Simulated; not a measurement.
Ionisation ladder of californium, from Cf to Cf21+. Each ion is in the ground configuration listed by NIST, and IE = E(next ion) - E(this ion). All-electron calculation, non-relativistic Kohn-Sham, TPSS, spin-polarised, spherical densities, point nucleus; open shells are filled with parallel spins first (spin-orbit coupling, left out, can overturn this in heavy ions); meta-GGA in the generalised Kohn-Sham scheme; relativity is left out, which matters for an element this heavy. Program: a radial shooting solver on a logarithmic mesh with Libxc functionals.

Cf: configuration [Rn] 5f10 7s2; E (hartree) -29821.4198; IE, Delta-SCF (eV) 5.146; -e(HOMO) (eV) 3.245; HOMO 7s down; <r> HOMO (bohr) 4.79; IE, NIST (eV) 6.282; kind exp.; error (eV) -1.136
Cf+: configuration [Rn] 5f10 7s1; E (hartree) -29821.2307; IE, Delta-SCF (eV) 10.151; -e(HOMO) (eV) 7.949; HOMO 7s up; <r> HOMO (bohr) 4.24; IE, NIST (eV) 12.0; kind semi-emp.; error (eV) -1.849
Cf2+: configuration [Rn] 5f10; E (hartree) -29820.8577; IE, Delta-SCF (eV) 30.797; -e(HOMO) (eV) 23.274; HOMO 5f down; <r> HOMO (bohr) 1.09; IE, NIST (eV) 22.4; kind semi-emp.; error (eV) +8.397
Cf3+: configuration [Rn] 5f9; E (hartree) -29819.7259; IE, Delta-SCF (eV) 46.719; -e(HOMO) (eV) 38.549; HOMO 5f down; <r> HOMO (bohr) 1.05; IE, NIST (eV) 37.7; kind semi-emp.; error (eV) +9.019
Cf4+: configuration [Rn] 5f8; E (hartree) -29818.0090; IE, Delta-SCF (eV) 63.802; -e(HOMO) (eV) 55.082; HOMO 5f down; <r> HOMO (bohr) 1.02; IE, NIST (eV) 52; kind theory; error (eV) +11.902
Cf5+: configuration [Rn] 5f7; E (hartree) -29815.6643; IE, Delta-SCF (eV) 87.560; -e(HOMO) (eV) 75.458; HOMO 6p down; <r> HOMO (bohr) 1.60; IE, NIST (eV) 75; kind theory; error (eV) +12.560
Cf6+: configuration [Rn] 5f6; E (hartree) -29812.4466; IE, Delta-SCF (eV) 107.14; -e(HOMO) (eV) 91.068; HOMO 6p down; <r> HOMO (bohr) 1.55; IE, NIST (eV) 91; kind theory; error (eV) +16.1
Cf7+: configuration [Rn] 5f5; E (hartree) -29808.5091; IE, Delta-SCF (eV) 127.58; -e(HOMO) (eV) 107.34; HOMO 6p down; <r> HOMO (bohr) 1.51; IE, NIST (eV) 113; kind theory; error (eV) +14.7
Cf8+: configuration [Rn] 5f4; E (hartree) -29803.8205; IE, Delta-SCF (eV) 91.256; -e(HOMO) (eV) 124.23; HOMO 6p down; <r> HOMO (bohr) 1.47; IE, NIST (eV) 133; kind theory; error (eV) -41.744
Cf9+: configuration [Hg] 5f7 6p2; E (hartree) -29800.4669; IE, Delta-SCF (eV) 153.64; -e(HOMO) (eV) 135.86; HOMO 6p up; <r> HOMO (bohr) 1.47; IE, NIST (eV) 152; kind theory; error (eV) +1.6
Cf10+: configuration [Hg] 5f6 6p2; E (hartree) -29794.8206; IE, Delta-SCF (eV) 175.62; -e(HOMO) (eV) 153.08; HOMO 6p up; <r> HOMO (bohr) 1.44; IE, NIST (eV) 178; kind theory; error (eV) -2.4
Cf11+: configuration [Hg] 5f5 6p2; E (hartree) -29788.3666; IE, Delta-SCF (eV) 198.33; -e(HOMO) (eV) 170.85; HOMO 6p up; <r> HOMO (bohr) 1.40; IE, NIST (eV) 201; kind theory; error (eV) -2.7
Cf12+: configuration [Hg] 5f4 6p2; E (hartree) -29781.0780; IE, Delta-SCF (eV) 221.72; -e(HOMO) (eV) 189.13; HOMO 6p up; <r> HOMO (bohr) 1.38; IE, NIST (eV) 225; kind theory; error (eV) -3.3
Cf13+: configuration [Hg] 5f3 6p2; E (hartree) -29772.9300; IE, Delta-SCF (eV) 215.87; -e(HOMO) (eV) 207.91; HOMO 6p up; <r> HOMO (bohr) 1.35; IE, NIST (eV) 247; kind theory; error (eV) -31.1
Cf14+: configuration [Hg] 5f3 6p1; E (hartree) -29764.9968; IE, Delta-SCF (eV) 231.76; -e(HOMO) (eV) 223.83; HOMO 6p up; <r> HOMO (bohr) 1.33; IE, NIST (eV) 265; kind theory; error (eV) -33.2
Cf15+: configuration [Hg] 5f3; E (hartree) -29756.4799; IE, Delta-SCF (eV) 284.81; -e(HOMO) (eV) 260.98; HOMO 6s down; <r> HOMO (bohr) 1.26; IE, NIST (eV) 286; kind theory; error (eV) -1.2
Cf16+: configuration [Hg] 5f2; E (hartree) -29746.0133; IE, Delta-SCF (eV) 310.35; -e(HOMO) (eV) 282.00; HOMO 6s down; <r> HOMO (bohr) 1.24; IE, NIST (eV) 310; kind theory; error (eV) +0.3
Cf17+: configuration [Hg] 5f1; E (hartree) -29734.6083; IE, Delta-SCF (eV) 336.43; -e(HOMO) (eV) 303.47; HOMO 6s down; <r> HOMO (bohr) 1.22; IE, NIST (eV) 334; kind theory; error (eV) +2.4
Cf18+: configuration [Hg]; E (hartree) -29722.2447; IE, Delta-SCF (eV) 334.10; -e(HOMO) (eV) 325.37; HOMO 6s; <r> HOMO (bohr) 1.20; IE, NIST (eV) 368; kind theory; error (eV) -33.9
Cf19+: configuration [Xe] 4f14 5d10 6s1; E (hartree) -29709.9668; IE, Delta-SCF (eV) 353.79; -e(HOMO) (eV) 344.94; HOMO 6s up; <r> HOMO (bohr) 1.19; IE, NIST (eV) 390; kind theory; error (eV) -36.2
Cf20+: configuration [Xe] 4f14 5d10; E (hartree) -29696.9653; IE, Delta-SCF (eV) 545.46; -e(HOMO) (eV) 530.34; HOMO 5d; <r> HOMO (bohr) 0.718; IE, NIST (eV) 536; kind theory; error (eV) +9.5
Cf21+: configuration [Xe] 4f14 5d9; E (hartree) -29676.9201; IE, Delta-SCF (eV) 575.90; -e(HOMO) (eV) 560.63; HOMO 5d down; <r> HOMO (bohr) 0.712; IE, NIST (eV) 566; kind theory; error (eV) +9.9

Reference values: NIST Atomic Spectra Database (exp. = measured, semi-emp. = semi-empirical, theory = theoretical value adopted there). Errors are taken from the NIST values before rounding. The ionisation energy per charge of the ion left behind rises most, in proportion, at Cf2+ ([Rn] 5f10), from 5.075 to 10.266 eV. Against the entries that are not theoretical the mean signed error is +7.0 % and the largest +37.5 %. Relativity is left out here, which matters for elements this heavy. Open shells are spherical and high-spin; term and fine-structure splittings are not resolved. Where the value falls from one ion to the next, the NIST configurations are not the lowest of this model.

Timing: 23 timed runs behind this needed 0.19 to 0.25 s of wall time each (median 0.21 s), on one thread (processor not recorded).
